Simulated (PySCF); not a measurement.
AlF2Cl, SMILES [F][Al]([F])[Cl]. Heavy atoms are numbered as in [Al:1]([F:2])([F:3])[Cl:4].

The structure is a stationary point at PBE0-D3(BJ)/def2-SVP.

Computed with CAM-B3LYP/def2-TZVPD in PySCF.

Mulliken values depend strongly on the basis, most of all with diffuse functions as here. ESP charges are fitted to the potential on shells at 1.4 to 2.0 van der Waals radii. Atomic charges (e), one atom of each kind:

```csv
atom,ESP fit,IAO,Mulliken,meta-Löwdin
Al1,[?],1.47,0.72,1.39
F2,[?],-0.57,-0.27,-0.54
Cl4,[?],-0.34,-0.18,-0.31
```

Q: What belongs in the gaps? (Estimate from the structure and the level; the computed values follow.)

A: 
- Al1, ESP fit: 1.15
- F2, ESP fit: -0.43
- Cl4, ESP fit: -0.30
